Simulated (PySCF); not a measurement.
A failing input for Fr2⁻

```python
from pyscf import gto, scf, mp

mol = gto.M(
    atom='Fr 0 0 0; Fr 0 0 4.284',
    basis='cc-pvtz-f13',
    charge=-1,
    spin=1,
    symmetry=True,
    verbose=4,
)
mf = scf.UHF(mol)
mf.kernel()
mp.MP2(mf).kernel()
mf.dip_moment()
print('orbital energies (hartree):', [e[max(0, n-3):n+3].round(4) for e, n in zip(mf.mo_energy, mol.nelec)])
```

```bash
$ OMP_NUM_THREADS=1 python input.py
```

The log, shortened:

```
Traceback (most recent call last):
  File "pyscf/gto/basis/__init__.py", line 695, in load
    bse_obj = bse.basis_set_exchange.api.get_basis(
              ^^^^^^^^^^^^^^^^^^^^^^^^^^^^^^^^^^^^^
  File "basis_set_exchange/api.py", line 213, in get_basis
    bs_data = _get_basis_metadata(name, data_dir)
              ^^^^^^^^^^^^^^^^^^^^^^^^^^^^^^^^^^^
  File "basis_set_exchange/api.py", line 84, in _get_basis_metadata
    raise KeyError("Basis set {} does not exist".format(name))
KeyError: 'Basis set cc-pvtz-f13 does not exist'

During handling of the above exception, another exception occurred:

Traceback (most recent call last):
  File "input.py", line 3, in <module>
    mol = gto.M(
          ^^^^^^
  File "pyscf/gto/mole.py", line 119, in M
    mol.build(*args, **kwargs)
  File "pyscf/gto/mole.py", line 2563, in build
    self._basis = self.format_basis(_basis)
                  ^^^^^^^^^^^^^^^^^^^^^^^^^
  File "pyscf/gto/mole.py", line 458, in format_basis
    _basis = basis_converter(symb, atom_basis)
             ^^^^^^^^^^^^^^^^^^^^^^^^^^^^^^^^^
  File "pyscf/gto/mole.py", line 493, in converter
    _basis = load(raw_basis, _std_symbol_without_ghost(symb))
             ^^^^^^^^^^^^^^^^^^^^^^^^^^^^^^^^^^^^^^^^^^^^^^^^
  File "pyscf/gto/mole.py", line 486, in load
    _basis = basis.load(basis_name, symb)
             ^^^^^^^^^^^^^^^^^^^^^^^^^^^^
  File "pyscf/gto/basis/__init__.py", line 698, in load
    raise BasisNotFoundError(filename_or_basisname)
pyscf.lib.exceptions.BasisNotFoundError: cc-pvtz-f13
```

Question: Which setting is at fault, why, and what does a mended input give?

Answer: The basis set (cc-pvtz-f13): PySCF finds no basis of that name for these elements; a set that covers every element, with its core potential where it needs one, cures it. With this edit
```diff
-     basis='cc-pvtz-f13',
+     basis='crenbl',
+     ecp={'Fr': 'crenbl'},
```
the run finishes: E(SCF) = -37.875012 Eh, 13 cycles, E(MP2) − E(SCF) = -0.26362 Eh, ⟨S²⟩ = 1.017.

The basis has no diffuse functions, which an anion needs. The bond length is a typed value, not an optimised one. The dipole of an ion depends on the origin. No search for the lowest solution was made.
